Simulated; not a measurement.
Input (CCSD(T)/aug-cc-pV(D+d)Z):
A basis named .json is the Basis Set Exchange file of that set.

Input:
```yaml
crystal:
  periodic: [false, false, false]
  atoms:
    - {symbol: Al, position_ang: [-0.00000000, -0.00000000, -0.12227900]}
    - {symbol: H, position_ang: [0.00000000, 0.00000000, 1.58962694]}
basis:
  gaussian:
    orbitals: aug-cc-pV_D+d_Z.json
total_charge: -1
magnetization: {spin_polarized: true, initial_magnetization: 1}
correlation: {method: ccsd_t, electrons: outside_noble_gas}
output: {forces: true}
```

End of the output:

```
mean field -6597.39705208 eV, -242.4498697876 hartree, gradient 2.6e-6 eV, S^2 0.900932; 23 other end points of the search recorded, 0 dependent functions left out
determinant -6597.39705208 eV, -242.4498697876 hartree, with singles and doubles -6599.72971594 eV, -242.5355936033 hartree
determinant -6596.56071131 eV, -242.4191348313 hartree, with singles and doubles -6598.69787922 eV, -242.4976743033 hartree
determinant -6596.54945527 eV, -242.4187211795 hartree, with singles and doubles -6598.72714009 eV, -242.4987496202 hartree
determinant -6596.11162011 eV, -242.4026310339 hartree, with singles and doubles -6598.33836412 eV, -242.4844623671 hartree
determinant -6596.07929373 eV, -242.4014430616 hartree, with singles and doubles -6598.40931534 eV, -242.4870697764 hartree
determinant -6595.83190991 eV, -242.3923518739 hartree, with singles and doubles -6597.92181009 eV, -242.4691542886 hartree
determinant -6595.76705117 eV, -242.3899683589 hartree, with singles and doubles -6598.07238535 eV, -242.4746878274 hartree
determinant -6595.55833880 eV, -242.3822983209 hartree, with singles and doubles -6597.77782571 eV, -242.4638629606 hartree
determinant -6595.42596794 eV, -242.3774337815 hartree, with singles and doubles -6597.40236156 eV, -242.4500649074 hartree
determinant -6594.24383158 eV, -242.3339910717 hartree, with singles and doubles -6596.04030556 eV, -242.4000102725 hartree
determinant -6597.38929603 eV, -242.4495847579 hartree, with singles and doubles -6599.74290736 eV, -242.5360783792 hartree
determinant -6597.39705208 eV, -242.4498697876 hartree, with singles and doubles -6599.72193274 eV, -242.5353075758 hartree
determinant -6597.38929603 eV, -242.4495847579 hartree, with singles and doubles -6599.72572519 eV, -242.5354469460 hartree
5 core orbitals not correlated
reference -6597.38929603 eV, -242.4495847579 hartree; 3, 2 occupied and 33, 34 virtual orbitals, 425 factors
densities: 0.10 GiB planned
second order -1.70091390 eV of doubles, -0.00000000 eV of singles
coupled cluster: 0.09 GiB planned
cycle   1  -2.33642975 eV  change   -5.9e-7 eV  update   2.5e-6
cycle   2  -2.33642995 eV  change   -2.0e-7 eV  update   1.9e-6
cycle   3  -2.33642989 eV  change    6.3e-8 eV  update   1.2e-6
cycle   4  -2.33642964 eV  change    2.5e-7 eV  update   7.2e-7
cycle   5  -2.33642970 eV  change   -6.4e-8 eV  update   3.1e-7
perturbative correction -0.06539687 eV, -0.0024032908 hartree
the calculation of the forces begins
Total energy: -6599.79112260 eV, -242.5378502566 hartree
Atom 0 at    -0.000000    -0.000000    -0.122279 Å, force     0.000000    -0.000000     0.109523 eV/Å
Atom 1 at     0.000000     0.000000     1.589627 Å, force    -0.000000     0.000000    -0.109523 eV/Å
Dipole moment:    -0.000000     0.000000     0.049422 e Å
```
